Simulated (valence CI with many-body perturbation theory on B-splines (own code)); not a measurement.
## Ladder of approximations for Fr LXVII

Computed by relativistic CI+MBPT: three valence electrons over a frozen Dirac-Fock core [Ar], radial functions for each j: 9 s, 9 p, 10 d, 8 f, 5 g, 3 h, 1 i, with the one-electron correlation potential Σ1, the two-electron term Σ2, the three-electron term Σ3, Breit, model QED; selected CI, second order for the rest (own B-spline code, finite nucleus).

The last digits are not significant, and no measured levels were compared; by estimate large intervals hold to a few tenths of a per cent, small ones and those within an open d or f shell to about a per cent. The list stops below the first excitations out of the core. Only levels of the ground parity were solved; by the run's estimate the other parity begins above the list, which can be wrong where configurations are misplaced.

Each rung adds one term. CI alone is the Dirac-Coulomb CI over the frozen core; QED comes last and gives the full result, which names the levels. Energies are above (3d3/2^3) J=3/2 on the same rung, in cm⁻¹.

Levels are named by their leading jj configuration (3d3/2^4 stands for four electrons in 3d with j = 3/2), which in mixed levels can hold well under half, so a name can repeat and another be missing. Letters in brackets count levels of one name in rising energy.

| Level | CI alone | + Σ1 | + Σ2 | + Σ3 | + Breit | Full |
| --- | --- | --- | --- | --- | --- | --- |
| (3d3/2^2 3d5/2) J=5/2 [a] | 1212340 | 1215590 | 1220640 | 1220740 | 1192090 | 1195330 |
| (3d3/2^2 3d5/2) J=3/2 | 1269480 | 1272730 | 1274900 | 1276040 | 1251680 | 1254910 |
| (3d3/2^2 3d5/2) J=9/2 | 1323630 | 1326900 | 1332080 | 1331970 | 1281560 | 1284790 |
| (3d3/2^2 3d5/2) J=7/2 | 1327930 | 1331230 | 1334650 | 1334680 | 1291440 | 1294690 |
| (3d3/2^2 3d5/2) J=1/2 | 1328650 | 1331920 | 1331820 | 1333300 | 1305450 | 1308680 |
| (3d3/2^2 3d5/2) J=5/2 [b] | 1576370 | 1579760 | 1576990 | 1577410 | 1551450 | 1554730 |

(1) How does the ionisation energy move along the ladder, and which term matters most?

Answers

(1) CI alone 7669.6, + Σ1 7672.3, + Σ2 7678.7, + Σ3 7678.8, + Breit 7669.9, + QED 7670.3 eV. The largest step is Breit, -9.0 eV. NIST lists 7670 ± 40 eV (theoretical).

Timing: the calculation behind this needed 27 s (wall time) on one thread of Arm Neoverse V2. The host was shared with other jobs, which can slow a run.
